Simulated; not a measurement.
Ligand-field states of Co(NCS)2(py)2 (C12H10CoN4S2) at its PBE-D4/def2-SVP geometry (relaxed as a quartet).

Cartesian coordinates in Å:
```
Co -1.3134 0.0058 0.2433
N -2.0232 -1.7193 0.4801
C -2.5592 -2.7897 0.6276
S -3.2421 -4.2319 0.8186
N -2.0447 1.7374 0.2685
C -2.5751 2.8203 0.2942
S -3.2500 4.2783 0.3226
N -0.4225 -0.0994 -1.5699
C -0.1433 -1.2995 -2.1296
C 0.4464 -1.4131 -3.3925
C 0.7586 -0.2453 -4.1049
C 0.4599 0.9971 -3.5247
C -0.1313 1.0289 -2.2578
H -0.4253 -2.1825 -1.5346
H 0.6511 -2.4104 -3.8085
H 1.2209 -0.3026 -5.1018
H 0.6755 1.9404 -4.0472
H -0.4022 1.9750 -1.7631
N 0.1625 0.0996 1.6234
C 0.6333 1.2959 2.0464
C 1.6338 1.4013 3.0176
C 2.1679 0.2289 3.5740
C 1.6711 -1.0094 3.1390
C 0.6686 -1.0329 2.1644
H 0.1667 2.1828 1.5891
H 1.9821 2.3957 3.3329
H 2.9544 0.2797 4.3419
H 2.0494 -1.9559 3.5520
H 0.2303 -1.9753 1.7991
```

CASSCF(7,5) on the Co 3d shell in def2-SVP, averaged with equal weights over 10 quartets and 12 doublets, then SC-NEVPT2; no spin–orbit coupling. The space holds no ligand orbitals and no second d shell, so covalent complexes are described poorly.

Q: Estimate the states' energies above the lowest.

A: 
| state | CASSCF (eV) | NEVPT2 (eV) |
| --- | --- | --- |
| quartet 1 | 0.00 | 0.00 |
| quartet 2 | 0.36 | 0.41 |
| quartet 3 | 0.38 | 0.45 |
| quartet 4 | 0.79 | 0.90 |
| quartet 5 | 0.82 | 0.97 |
| quartet 6 | 0.88 | 1.00 |
| quartet 7 | 1.35 | 1.56 |
| quartet 8 | 2.66 | 2.41 |
| quartet 9 | 2.99 | 2.78 |
| quartet 10 | 3.06 | 2.83 |
| doublet 1 | 2.09 | 1.81 |
| doublet 2 | 2.43 | 2.27 |
| doublet 3 | 2.43 | 2.24 |
| doublet 4 | 2.48 | 2.32 |
| doublet 5 | 2.55 | 2.39 |
| doublet 6 | 2.59 | 2.43 |
| doublet 7 | 2.76 | 2.67 |
| doublet 8 | 2.83 | 2.74 |
| doublet 9 | 3.02 | 2.99 |
| doublet 10 | 3.08 | 2.81 |
| doublet 11 | 3.27 | 3.04 |
| doublet 12 | 3.35 | 3.12 |
The lowest NEVPT2 state is a quartet. Hardware: 2 threads of AMD EPYC 7R13 on a shared host and a share (18 GiB) of an NVIDIA H100 80GB HBM3. Wall time 11 min, peak host memory 3.2 GiB.
